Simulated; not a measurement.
Kinetic energies: the exact non-interacting value of the Kohn-Sham orbitals and orbital-free approximations, in hartree. Species: Mo19+ [Ar] 3d5; Ar [Ar]. Method: non-relativistic Kohn-Sham, PBE, spin-polarised, spherical densities, point nucleus; computed with a radial shooting solver on a logarithmic mesh with Libxc functionals. Every spin shell is full or empty, so the densities are truly spherical. Functionals are evaluated on that one density, not self-consistently.

functional        Mo19+       Ar
exact           3788.52  526.733
Thomas-Fermi     3562.9   489.61
von Weizsacker   1775.1   307.82
TF + vW/9        3760.1   523.81
TF + vW/5        3917.9   551.17
LC94             3787.9   527.59
APBEK            3790.4   528.24
revAPBEK         3798.9   529.99
Perdew 92        3760.5   523.88
Thakkar          3768.2   526.24
Pearson          3743.8   519.26
LKT              4629.6   680.11
PG1              4456.4   650.37
DePristo-Kress   3784.0   527.20
Ernzerhof        3775.8   526.78

Two timed runs behind this needed 0.13 s of wall time each, on one thread (processor not recorded).
